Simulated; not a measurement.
A geometry optimisation was started from the structure below. Trisilylamine, multiplicity 1.

```xyz
13

Si     0.2892     1.6746     0.4747
N      0.0348    -0.0023    -0.1278
Si    -1.5758    -0.4989    -0.4397
Si     1.3231    -1.1336    -0.0258
H     -0.6432     2.5137    -0.2222
H      0.0727     1.6762     1.9286
H      1.6764     2.0390     0.0932
H     -2.3796     0.6379    -1.0027
H     -1.5445    -1.6087    -1.3960
H     -2.2197    -0.9590     0.7992
H      1.3254    -1.7180     1.3156
H      1.0619    -2.1469    -1.0725
H      2.5795    -0.4740    -0.3247
```
Charge 0, spin multiplicity 1.

Task: Does this structure survive relaxation with B3LYP (VWN5)/def2-TZVP, unrestricted as run, and what comes out?

Result: After 5 energy evaluations the energy has fallen by 3.77 kcal/mol and the intended bonds are there. The end point (C3v): first-order saddle, 112i cm⁻¹ (smaller imaginary values count as noise). The lowest imaginary mode moves all nine hydrogens about equally, twisting the three SiH3 groups about their Si–N bonds. The symmetry of the start probably held the run here.
Displaced along the imaginary mode, the structure relaxes by a further 1.02 kcal/mol and now the bonds are those of the previous point (now against before: another conformation, H–Si–N–Si torsions 0/60° against 33/34°). The end point (C3h): minimum.

Final geometry:
Distances (Å): Si1–N2 1.744, Si1–H5 1.483, Si1–H6 1.483, Si1–H7 1.483, N2–Si3 1.744, N2–Si4 1.744, Si3–H8 1.483, Si3–H9 1.483, Si3–H10 1.483, Si4–H11 1.483, Si4–H12 1.483, Si4–H13 1.483; angles (°): N2–Si1–H5 107.5, N2–Si1–H6 111.5, N2–Si1–H7 111.5, H5–Si1–H6 109.1, H5–Si1–H7 109.1, H6–Si1–H7 108.1, Si1–N2–Si3 120.0, Si1–N2–Si4 120.0, Si3–N2–Si4 120.0, N2–Si3–H8 111.5, N2–Si3–H9 107.5, N2–Si3–H10 111.5, H8–Si3–H9 109.1, H8–Si3–H10 108.1, H9–Si3–H10 109.1, N2–Si4–H11 111.5, N2–Si4–H12 111.5, N2–Si4–H13 107.5, H11–Si4–H12 108.1, H11–Si4–H13 109.1, H12–Si4–H13 109.1.

No other multiplicity that converged ends lower. At the end point <S²> = 0.00. Bonds are judged by distance (1.2 times the sum of covalent radii, 1.32 for bridging hydrogen, 1.5 where pieces are held stiffly; atoms across a flat four-ring of two O, N, S or halogen bridges, and doubly bridged s-block atoms, are not joined).
